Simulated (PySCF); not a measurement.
Sb(Me)(TeH)2 (CH₅SbTe₂), SMILES [CH3][Sb]([TeH])[TeH]. Geometry: PBE-D3(BJ)/def2-SVP. The structure was generated by enumeration; whether it is a known compound was not checked. The def2 effective core potentials stand for the cores of Sb, Te; spin–orbit coupling is left out.

Give the equilibrium geometry at PBE-D3(BJ)/def2-SVP (PySCF confirms it by a frequency run) as a Z-matrix, and its point group. (The exact figures need the calculation; the answer reports its results.)

point group Cs.
```
Sb
C 1 2.2021
H 2 1.1059 1 111.31
H 2 1.1067 3 109.62 1 -119.57
H 2 1.1067 3 109.62 4 -120.85
Te 1 2.8158 2 91.60 3 52.66
H 6 1.6824 1 90.26 2 164.94
Te 1 2.8158 2 91.60 3 -52.66
H 8 1.6824 1 90.26 2 -164.94
```
